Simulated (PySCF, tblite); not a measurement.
Isomers of C4H6F2NO (doublet state), one GFN2-xTB conformer each. Single-point energies are computed at B3LYP/pcH-1 (PySCF, gas phase, no added dispersion term), electronic only. GFN2-xTB treats the open shell by occupation alone, and not every SCF solution was tested for stability.

```csv
SMILES,GFN2-xTB relative energy (kJ/mol)
[H]/N=C(\[CH2])COC(F)F,0.0
[H]/N=C(/C)CO[C](F)F,17.3
```

Conformers: `[H]/[N:3]=[C:2](\[CH2:1])[CH2:4][O:5][CH:6]([F:7])[F:8]` (doublet state) with H–C1–C2–N3 0° and -177°, C1–C2–C4–O5 -63°, C2–C4–O5–C6 -63°, C4–O5–C6–F7 88°; `[H]/[N:3]=[C:2](/[CH3:1])[CH2:4][O:5][C:6]([F:7])[F:8]` (doublet state) with C1–C2–C4–O5 -33°, C2–C4–O5–C6 106°, C4–O5–C6–F7 -96°.

Question: What does B3LYP/pcH-1 give for the same structures?

Answer: 
| SMILES | B3LYP/pcH-1 E (Eh) | B3LYP/pcH-1 (kJ/mol) | GFN2-xTB (kJ/mol) | point group |
| --- | --- | --- | --- | --- |
| [H]/N=C(\[CH2])COC(F)F | -485.65644 | 0.0 | 0.0 | C1 |
| [H]/N=C(/C)CO[C](F)F | -485.63634 | 52.8 | 17.3 | C1 |

Both levels put the same isomer lowest. 

Question: What happens when harmonic zero-point energies from GFN2-xTB frequencies are added?

Answer: 
```json
{"SMILES": "[H]/N=C(\\[CH2])COC(F)F", "ZPE (kJ/mol)": "255.8", "electronic (kJ/mol)": "0.0", "with ZPE (kJ/mol)": "0.0"}
{"SMILES": "[H]/N=C(/C)CO[C](F)F", "ZPE (kJ/mol)": "256.9", "electronic (kJ/mol)": "52.8", "with ZPE (kJ/mol)": "53.9"}
```

The zero-point energies span 1.1 kJ/mol. The order is unchanged.

Wall-clock times with 14 atoms in the input: PySCF (2 runs), 44 s to 2.3 min each. They ran on one thread of Arm Neoverse V2 or Intel Xeon at 2.5 GHz. Each time covers all that its run computed. The hosts were shared with other jobs, which can slow a run.
